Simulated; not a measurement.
Harmonic frequencies (cm⁻¹) at PBE0-D4/def2-TZVP from the program: 94, 228, 303, 329, 362, 425, 454, 520, 553, 581, 621, 641, 678, 702, 762, 808, 860, 916, 935, 966, 998, 1392, 2125, 2137, 2197, 2204, 2209, 2228, 3077, 3148.

**Question.** Which molecule is it?
A. `B/C(C)=C/F`
B. `[SiH3][GeH]1[CH2][SiH2]1`
C. `O=COC[SiH2]Cl`
D. `[CH2]1[SiH2][SiH2][GeH2]1`

**Answer.** D.

Wall-clock times of runs on species here: PBE0-D4/def2-TZVP vibrational analysis (4 runs), 93 s to 4.7 min each. They ran on 4 threads of Arm Neoverse V1 or Intel Xeon Platinum 8488C (where recorded). Some shared hosts; development build.
